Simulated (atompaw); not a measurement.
## Am PAW (atompaw): all-electron and pseudo phase curves

* Element: Am
* Generator: atompaw 4.2.0.5
* Type: PAW
* Functional: LDA (PW92)
* Relativity: scalar-relativistic
* Frozen core: [Xe] 4f14 5d10
* Valence charge: 17
* Reference configuration: 5f7 6s2 6p6 6d0.5 7s1.5 7p0
* Partial waves: 6s (bound): rc 2.35 bohr; 7s (bound): rc 2.60 bohr; 6p (bound): rc 2.65 bohr; 7p (bound, empty): rc 3.00 bohr; 6d (bound): rc 1.05 bohr; 6d channel at 3.25 Ry: rc 1.05 bohr; 5f (bound): rc 3.00 bohr; 5f channel at 0.5 Ry: rc 1.65 bohr
* Local potential: troulliermartins scheme with l = 4 at 0 Ry, radius 2.45 bohr
* Core correction: smooth core density matched at 2.90 bohr
* Augmentation charge: gaussian compensation charge, radius 2.45 bohr; PAW radius 3.00 bohr; waves and projectors: custom polynom gramschmidtortho

The phase is arctan(r·u′/u) with u = r·R(r), unwrapped; energies in Ry, scanned from -6 to 5 Ry. A pole is an energy at which the radial function vanishes at the test radius. The pseudo phase is shifted by a multiple of π to meet the all-electron one at the reference energy, and phase errors are pseudo minus all-electron; the curves can meet again beyond the range given. Levels narrower than the energy grid can be missing from the lists of poles.

For each channel, where are the poles, and over which energies does the pseudopotential scatter like the atom?

| channel | radius (bohr) | reference energy (Ry) | poles, all-electron | poles, pseudo | unbroken range about the reference energy with phases within 0.05 rad | phase error 1 Ry above the reference energy (rad) |
| --- | --- | --- | --- | --- | --- | --- |
| s | 3.01 | -0.29 | -3.69, 2.31 | -3.69, 2.20, 4.86 | below 3.2 | -0.003 |
| p | 3.01 | -0.07 | -1.47, 4.14 | -1.47, 2.97 | below 1.0 | -0.037 |
| d | 3.01 | -0.09 | 0.95 | 0.95 | the whole range | -0.000 |
| f | 3.01 | -0.18 | -0.09, 3.95 | -0.09, 4.74 | below 1.6 | +0.001 |

Note: ghost state, extra bound levels that the all-electron valence spectrum of the same l lacks: d at -128.3 eV. A true bound ghost makes a file unfit for plane-wave use.

Phases in the f channel:

| E (Ry) | all-electron | pseudo |
| --- | --- | --- |
| -6.00 | 1.441 | 1.441 |
| -5.76 | 1.438 | 1.439 |
| -5.52 | 1.436 | 1.436 |
| -5.28 | 1.433 | 1.434 |
| -5.04 | 1.430 | 1.431 |
| -4.80 | 1.427 | 1.428 |
| -4.56 | 1.423 | 1.424 |
| -4.32 | 1.420 | 1.421 |
| -4.08 | 1.416 | 1.417 |
| -3.84 | 1.412 | 1.413 |
| -3.60 | 1.407 | 1.408 |
| -3.36 | 1.402 | 1.403 |
| -3.12 | 1.397 | 1.398 |
| -2.88 | 1.391 | 1.392 |
| -2.64 | 1.384 | 1.385 |
| -2.40 | 1.376 | 1.377 |
| -2.16 | 1.368 | 1.369 |
| -1.92 | 1.358 | 1.359 |
| -1.68 | 1.346 | 1.347 |
| -1.44 | 1.331 | 1.332 |
| -1.20 | 1.313 | 1.314 |
| -0.96 | 1.287 | 1.288 |
| -0.72 | 1.246 | 1.247 |
| -0.48 | 1.153 | 1.154 |
| -0.24 | 0.067 | 0.069 |
| 0.00 | -1.697 | -1.697 |
| 0.24 | -1.821 | -1.821 |
| 0.48 | -1.894 | -1.894 |
| 0.72 | -1.971 | -1.970 |
| 0.96 | -2.072 | -2.071 |
| 1.20 | -2.232 | -2.225 |
| 1.44 | -2.521 | -2.494 |
| 1.68 | -3.054 | -2.977 |
| 1.92 | -3.701 | -3.592 |
| 2.16 | -4.115 | -4.025 |
| 2.40 | -4.332 | -4.261 |
| 2.64 | -4.457 | -4.397 |
| 2.88 | -4.537 | -4.483 |
| 3.12 | -4.593 | -4.542 |
| 3.36 | -4.636 | -4.585 |
| 3.60 | -4.671 | -4.618 |
| 3.84 | -4.700 | -4.645 |
| 4.08 | -4.726 | -4.667 |
| 4.32 | -4.750 | -4.685 |
| 4.56 | -4.774 | -4.702 |
| 4.80 | -4.798 | -4.716 |

The phases are scanned on a grid, which can step over a narrow ghost, so a range of agreement may be shorter than given.

Timing: the atompaw run behind this took 12 s on one thread (processor not recorded).
